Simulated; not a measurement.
Values are calculated unless marked as measured or tabulated.
Q: The meitnerium ion Mt4+, [Rn] 5f14 6d5. Level of theory: non-relativistic Kohn-Sham, r2SCAN, spin-polarised, spherical densities, point nucleus; meta-GGA in the generalised Kohn-Sham scheme (a radial shooting solver on a logarithmic mesh with Libxc functionals). Every spin shell is full or empty, so the densities are truly spherical. Functionals are evaluated on that one density, not self-consistently. Rank these exchange functionals by their error against the exact value of the orbitals, and give that value: LDA, PBEsol, RPBE, PW86, OPTX, SOGGA, G96, APBE, revTPSS, r2SCAN, Tao-Mo, TASK, MVS.

A: Exact: -568.800 hartree. From best to worst, with 100 (|E| - |E exact|)/|E exact| (equal figures are ties): MVS +0.02, APBE +0.15, r2SCAN -0.27, RPBE -0.27, G96 +0.44, PW86 -0.52, Tao-Mo -0.85, revTPSS -0.91, PBEsol -1.62, TASK -1.62, SOGGA -1.62, OPTX +2.22, LDA -3.34.

The calculation behind this took 0.44 s on one thread (processor not recorded).
